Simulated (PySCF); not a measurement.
F₅W, doublet, at a GFN2-xTB geometry (such geometries of metal compounds can be far from the true shape) (the multiplicity is a formal guess) (core potentials on W).

The PySCF input:
```python
from pyscf import gto, scf, dft

mol = gto.M(
    atom='''
W    -0.03015022   -0.02981885    0.01237638
F     0.90857097   -0.74373532    1.42824375
F    -1.31134382    0.35444955   -1.25364538
F     0.81683798    1.56556843    0.60506009
F     1.13261752    0.28813043   -1.45668027
F    -1.29878090   -1.21923586    0.57526044
''',
    basis='def2-tzvpp',
    ecp={'W': 'def2-tzvpp'},
    spin=1,
    verbose=4,
)

mf = dft.UKS(mol)
mf.xc = 'r2scan'
mf = mf.density_fit(auxbasis='def2-universal-jkfit')
mf.kernel()
```

Q: What HOMO energy does DF-R2SCAN/def2-TZVPP in PySCF give?

A: -7.09 eV

Q: Estimate the Mulliken (on the basis functions themselves) charges in atom order that DF-R2SCAN/def2-TZVPP returns for this input.

A: W1 1.32, F2 -0.26, F3 -0.26, F4 -0.27, F5 -0.27, F6 -0.25

Q: Predict the dipole moment from DF-R2SCAN/def2-TZVPP.

A: 1.01 D

Q: Estimate the number of basis functions that DF-R2SCAN/def2-TZVPP returns for this input.

A: 211

Q: Give the nuclear repulsion energy at the level DF-R2SCAN/def2-TZVPP.

A: 331.1255 Eh

Q: Estimate the <S^2> that DF-R2SCAN/def2-TZVPP returns for this input.

A: 0.753

These values belong to the state on which the SCF converged, which isn't shown to be the lowest.

Q: Roughly what does it cost on one core?

A: around 50 core-seconds (rough).
